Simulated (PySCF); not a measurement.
An unknown is described by computed data only.

Formula: CH11NOSi3.

| Quantity | Value |
| --- | --- |
| UV, first state | lowest singlet excitation: 4.90 eV (253 nm, f = 0.006) [TDDFT CAM-B3LYP/def2-SVPD] |
| Triplet | lowest triplet excitation (Tamm–Dancoff): 4.56 eV [TDA CAM-B3LYP/def2-SVPD] |
| NMR, other nuclei | isotropic shieldings of nuclei other than C and H, by class: 268 (1 N), 339 (1 O), 371 (1 Si), 399 (1 Si), 474 (1 Si) ppm [GIAO PBE0/pcSseg-1] |
| Polarisability | 110.2 au [CAM-B3LYP/def2-SVPD] |
| 1H NMR | chemical shifts (computed TMS as zero) by class: 5.77 (1 H), 5.42 (1 H), 5.25 (1 H), 3.50 (3 H), 2.69 (3 H), -0.11 (1 H), -1.29 (1 H) ppm [GIAO PBE0/pcSseg-1] |
| Rotational structure | rotational constants A, B, C: 2.096, 1.117, 0.783 GHz [GFN2-xTB] |
| Dipole | 1.57 D [CAM-B3LYP/def2-SVPD] |
| UV, strongest line | among the 8 lowest singlet transitions: S8 at 6.95 eV (178 nm, f = 0.152) [TDDFT CAM-B3LYP/def2-SVPD] |
| 13C NMR | chemical shifts (computed TMS as zero) by class: 35.8 (1 C) ppm [GIAO PBE0/pcSseg-1] |

The electronic properties come from PySCF, for the isolated species, density fitting. Levels stand in brackets. One conformer (not necessarily the lowest) at the GFN2-xTB geometry, without solvent, vibrations or thermal averaging. NMR classes are plain means over equivalent atoms (diastereotopic ones count apart unless rotation or inversion swaps them), as if these changed places fast.

Question: Give a SMILES that accounts for the data.

Answer: Numbering: `[CH3:1][NH:2][Si@@H:3]([SiH3:4])[SiH2:5][OH:6]`. Its formula, CH11NOSi3, gives 0 degrees of unsaturation, so no ring and no π bond. The one carbon: N-methyl carbon [C1] (35.8 ppm). Hydrogen classes from least to most shielded: 1 H on an oxygen-bound silicon, Si5 (5.77 ppm), 1 H on an oxygen-bound silicon, Si5 (5.42 ppm), 1 H on an SiH silicon, Si3 (5.25 ppm), 3 H on an SiH3 silicon, Si4 (3.50 ppm), 3 H on an N-methyl carbon, C1 (2.69 ppm, a mean of values up to 0.5 ppm apart in this geometry), 1 H on a silanol oxygen, O6 (-0.11 ppm), 1 H on a silicon-bound nitrogen, N2 (-1.29 ppm). The other shieldings belong to: 268 ppm, silicon-bound nitrogen [N2]; 339 ppm, silanol oxygen [O6]; 371 ppm, oxygen-bound silicon [Si5]; 399 ppm, SiH silicon [Si3]; 474 ppm, SiH3 silicon [Si4]. The optimised geometry has point group C1 and is an asymmetric top. Structure: `CN[Si@@H]([SiH3])[SiH2]O`. Computed isomers that give other values at the same levels: `C[Si@](O)([SiH3])[SiH2]N` (13C chemical shifts (computed TMS as zero) by class: 6.7 (1 C) ppm); `C[SiH2][Si@@H](N)O[SiH3]` (13C chemical shifts (computed TMS as zero) by class: -10.8 (1 C) ppm); `C[Si@](N)([SiH3])O[SiH3]` (13C chemical shifts (computed TMS as zero) by class: 6.2 (1 C) ppm). The assignments are read from this structure; whether some other isomer fits the data as well wasn't checked. The mirror image fits equally.

Shape of the structure used: `[CH3:1][NH:2][Si@@H:3]([SiH3:4])[SiH2:5][OH:6]`: C1–N2–Si3–Si4 52°, N2–Si3–Si5–O6 173°, H–O6–Si5–Si3 -65°.

Wall times with 17 atoms in the input: PBE0/pcSseg-1 NMR shielding (4 runs), 26 to 78 s each; TDDFT CAM-B3LYP/def2-SVPD, 49 s. They ran on one thread of Arm Neoverse N1 or Arm Neoverse V2 (where recorded). The times give a sense of scale, and aren't a controlled comparison. Some hosts were shared with other jobs, which can slow a run.
